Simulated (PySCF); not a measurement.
Compound: C7H12FNSi.
Cartesian coordinates in Å at the GFN2-xTB level; atoms count from 1:
```
atom  x, y, z in Å
C1     2.868   -0.471   -0.201
C2     1.669    0.408   -0.538
C3     0.396   -0.106    0.115
C4    -0.200   -1.405   -0.452
C5    -1.574   -0.714   -0.585
C6    -2.525   -1.158    0.390
N7    -3.269   -1.516    1.182
C8    -0.908    0.646   -0.248
Si9   -1.706    1.748    1.075
F10   -0.839    3.110    1.060
H11    2.692   -1.495   -0.524
H12    3.763   -0.103   -0.697
H13    3.046   -0.476    0.871
H14    1.534    0.440   -1.623
H15    1.852    1.428   -0.194
H16    0.547   -0.172    1.195
H17   -0.178   -2.270    0.209
H18    0.218   -1.683   -1.418
H19   -2.037   -0.774   -1.574
H20   -0.764    1.217   -1.169
H21   -3.054    2.148    0.709
H22   -1.540    1.216    2.416
```

Definitions: NICS(0) = −σiso at the ring centroid; NICS(1) = −σiso and NICS(1)zz = −σzz at ±1 Å along the ring normal z. Level: GIAO PBE0/pcSseg-1 (PySCF, non-relativistic, gas phase) on the GFN2-xTB geometry, one conformer.

Ring bond lengths (Å), with Mayer bond orders in brackets: C3–C4 1.538 (1.01), C4–C5 1.544 (1.01), C5–C8 1.551 (0.97), C8–C3 1.548 (0.96).

Question: Give the NICS values of each ring in ppm.

Answer: 
```
       ring                                            type  NICS(0)  NICS(1), two faces  NICS(1)zz, two faces  rms pucker (Å)  centre to ring atoms, mean (Å)
C3–C4–C5–C8  4-membered carbocycle; formal bonds all single     -0.3          0.0 / -0.7             5.5 / 4.4            0.06                            1.09
```

Question: What do they say, and how far can they be read as aromaticity?

Answer: 
- C3–C4–C5–C8: mean NICS(1)zz 4.9 ppm, deshielded. C3, C4, C5, C8 have four or more neighbours; no verdict on aromaticity is drawn.

Question: At the second NICS(1) probe listed for ring C3–C4–C5–C8, 1 Å off the ring, how large is the induced field along the normal in 1 T applied along it?

Answer: NICSzz × B0 = 4.4 ppm × 1 T = 4 μT, along the applied field.

Question: What are the shieldings of the ring atoms and their hydrogens in the same run (means over atoms taken as equivalent)?

Answer: 
```csv
atoms,environment,σ isotropic (ppm)
C3,four-membered-ring carbon,147.0
C4,four-membered-ring carbon,152.6
C5,sp3 carbon next to a nitrile,171.6
C8,sp3 carbon bound to silicon,157.5
H16,methine hydrogen,29.22
H17,methylene hydrogen,29.22
H18,methylene hydrogen,29.64
H19,methine hydrogen,28.97
H20,methine hydrogen,29.84
```

The run took 56 s (grids of density and orbitals included) on an Arm Neoverse V2 with one thread, on a shared host, and the process peaked at 1.1 GiB of memory. This is the whole shielding run at PBE0/pcSseg-1, SCF included.
